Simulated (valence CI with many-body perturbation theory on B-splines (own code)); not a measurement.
Tl XI: what the settings do

Calculated by relativistic CI+MBPT: three valence electrons over a frozen Dirac-Fock core [Xe] 4f14, a basis of 6 s, 6 p, 5 d, 5 f, 1 g functions for each j, with the one-electron correlation potential Σ1 (screened to all orders), the two-electron term Σ2, the three-electron term Σ3, Breit, model QED; selected single and double excitations, second order for the rest, scaled by the run's own slope (own B-spline code, finite nucleus).

No measured levels were compared; by estimate terms of the open shell hold to 2 to 4 % of their energy, and close levels can change places. Only levels of the ground parity were solved; by the run's estimate the other parity begins above the list, which can be wrong where configurations are misplaced.

The reference run has the lowest level (5d3/2^3) J=3/2 and an ionisation energy of 178.168 eV. Its largest variational space holds 3648 state functions.

Levels are named by their leading jj configuration (3d3/2^4 stands for four electrons in 3d with j = 3/2), which in mixed levels can hold well under half, so a name can repeat and another be missing. Letters in brackets count levels of one name in rising energy.

Changed runs:
A. scale of Σ1 1 → 0
B. averaging of valence orbitals over low configurations on → off
C. factor on the speed of light 1 → 10; QED terms on → off; selection threshold (hartree) 2e-08 → 1e-06
D. factor on the speed of light 1 → 0.9 (bad on purpose)

Excitation energies of the reference run in cm⁻¹, and shifts in cm⁻¹:

| Level | Reference | A | B | C | D |
| --- | --- | --- | --- | --- | --- |
| (5d3/2^2 5d5/2) J=5/2 [a] | 17488 | -808 | +36 | -17398 | +5463 |
| (5d3/2^2 5d5/2) J=7/2 | 27173 | -989 | +18 | -26957 | +6315 |
| (5d3/2^2 5d5/2) J=3/2 | 27288 | -705 | -36 | -11818 | +4650 |
| (5d3/2^2 5d5/2) J=9/2 | 30656 | -898 | -5.0 |  | +5650 |
| (5d3/2^2 5d5/2) J=1/2 | 31956 | -812 | -39 | -16537 | +5154 |
| (5d3/2 5d5/2^2) J=7/2 [a] | 48274 | -1568 | +0.9 | -30404 | +10377 |
| (5d3/2^2 5d5/2) J=5/2 [b] | 48978 | -1284 | -34 | -33413 | +7888 |
| (5d3/2 5d5/2^2) J=9/2 | 51060 | -1708 | +15 |  | +11192 |
| (5d3/2 5d5/2^2) J=3/2 [a] | 57357 | -1686 | -31 |  | +10917 |
| (5d3/2 5d5/2^2) J=1/2 | 60011 | -1733 | -69 | -36490 | +10915 |
| (5d3/2 5d5/2^2) J=11/2 | 63162 | -1763 | -22 | -39896 | +11199 |
| (5d3/2 5d5/2^2) J=5/2 [a] | 67657 | -1671 | -68 | -41908 | +10101 |
| Ionisation energy (eV) | 178.168 | -1.858 | +0.008 | +1.685 | -0.334 |

A blank means that the level has no clear partner in that run.

Time and hardware: 5 timed runs behind this took 52 to 54 s of wall time each (median 53 s), on one thread of Arm Neoverse V1. The hosts were shared with other jobs, which can slow a run.
